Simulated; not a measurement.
The numbers below are computed, except where a source is named.
Bh2+, 105 electrons, occupied as [Rn] 5f14 6d4 7s1.

Level of theory: non-relativistic Kohn-Sham, exchange-only LDA, spin-polarised, spherical densities, point nucleus; open shells are filled with parallel spins first (spin-orbit coupling, left out, can overturn this in heavy ions); relativity is left out, which matters for an element this heavy (a radial shooting solver on a logarithmic mesh with Libxc functionals).

Energy parts (eV):
| part | energy |
|---|---|
| total | -999065.33 |
| kinetic | 999065.33 |
| electron-nucleus | -2368755.69 |
| Hartree | 385155.67 |
| exchange | -14530.63 |

Orbitals (lengths in bohr, moments of r in powers of bohr; <r^-3> diverges for s and p1/2; r(90%) holds 90 % of the orbital's charge):
| orbital | occ. | eigenvalue (eV) | <1/r> | <r^-3> | r(90%) | <r> |
|---|---|---|---|---|---|---|
| 1s up | 1 | -137414.9 | 106.4 | - | 0.0251 | 0.01412 |
| 1s down | 1 | -137414.9 | 106.4 | - | 0.0251 | 0.01412 |
| 2s up | 1 | -24592.03 | 25.39 | - | 0.0899 | 0.05878 |
| 2s down | 1 | -24591.90 | 25.39 | - | 0.0899 | 0.05878 |
| 2p up | 3 | -23918.54 | 25.45 | 45070 | 0.0796 | 0.04947 |
| 2p down | 3 | -23918.43 | 25.45 | 45070 | 0.0796 | 0.04947 |
| 3s up | 1 | -6527.089 | 10.13 | - | 0.210 | 0.1447 |
| 3s down | 1 | -6527.027 | 10.13 | - | 0.210 | 0.1447 |
| 3p up | 3 | -6185.157 | 10.11 | 10540 | 0.203 | 0.1367 |
| 3p down | 3 | -6185.099 | 10.11 | 10540 | 0.203 | 0.1367 |
| 3d up | 5 | -5543.943 | 10.08 | 1950 | 0.181 | 0.1177 |
| 3d down | 5 | -5543.858 | 10.08 | 1950 | 0.181 | 0.1177 |
| 4s up | 1 | -1796.254 | 4.727 | - | 0.426 | 0.3008 |
| 4s down | 1 | -1796.152 | 4.728 | - | 0.426 | 0.3008 |
| 4p up | 3 | -1629.811 | 4.662 | 2926 | 0.427 | 0.2980 |
| 4p down | 3 | -1629.705 | 4.662 | 2926 | 0.427 | 0.2980 |
| 4d up | 5 | -1316.602 | 4.535 | 507.7 | 0.425 | 0.2896 |
| 4d down | 5 | -1316.484 | 4.535 | 507.7 | 0.425 | 0.2896 |
| 4f up | 7 | -875.8121 | 4.349 | 141.6 | 0.408 | 0.2687 |
| 4f down | 7 | -875.7029 | 4.349 | 141.6 | 0.408 | 0.2687 |
| 5s up | 1 | -426.9116 | 2.304 | - | 0.837 | 0.5956 |
| 5s down | 1 | -426.6926 | 2.304 | - | 0.836 | 0.5956 |
| 5p up | 3 | -356.0293 | 2.219 | 795.4 | 0.867 | 0.6123 |
| 5p down | 3 | -355.8019 | 2.219 | 795.4 | 0.866 | 0.6122 |
| 5d up | 5 | -228.1089 | 2.033 | 121.0 | 0.944 | 0.6544 |
| 5d down | 5 | -227.8380 | 2.034 | 121.1 | 0.943 | 0.6540 |
| 5f up | 7 | -69.0004 | 1.644 | 23.15 | 1.20 | 0.7902 |
| 5f down | 7 | -68.4468 | 1.652 | 23.35 | 1.19 | 0.7854 |
| 6s up | 1 | -77.5967 | 0.9971 | - | 1.84 | 1.300 |
| 6s down | 1 | -75.4065 | 1.008 | - | 1.82 | 1.288 |
| 6p up | 3 | -56.1100 | 0.8998 | 133.7 | 2.05 | 1.430 |
| 6p down | 3 | -53.5319 | 0.9131 | 138.9 | 2.02 | 1.412 |
| 6d up | 4 | -24.1567 | 0.6641 | 11.91 | 2.85 | 1.911 |
| 6d down | 0 | -20.6683 | 0.6796 | 12.75 | 2.80 | 1.877 |
| 7s up | 1 | -18.0823 | 0.4017 | - | 4.40 | 3.103 |
| 7s down | 0 | -14.3322 | 0.3867 | - | 4.65 | 3.227 |

The highest occupied level is 7s up at -18.082 eV. The configuration is held as typed, so some empty levels lie below it. For comparison, the ionisation energy in NIST's Atomic Spectra Database is 26.7 eV (semi-empirical). In exact Kohn-Sham theory the highest level is minus the ionisation energy, but local and semilocal functionals leave it too shallow, through self-interaction and a potential that decays too fast; potentials with the right tail come closer. The density falls to 0.001 e/bohr^3 at r = 4.24 bohr. Virial ratio -V/T = 2.00000. Spin moment in Bohr magnetons: 5. The spin density at the nucleus is 20.57 e/bohr^3 (1s -0.01, 2s -0.05, 3s -0.11, 4s -0.05, 5s 0.06, 6s -4.85, 7s 25.60). Summed over all electrons, <r^2> = 66.32 bohr^2, which gives a Langevin (diamagnetic) susceptibility term of -52.5 x 10^-6 cm^3/mol. The electron density at the nucleus is 8.877e+05 e/bohr^3.

Run on one thread of a shared host, so times are rough (Arm Neoverse N1): 0.37 s of CPU time, 0.37 s wall, 15 iterations on 2626 mesh points.
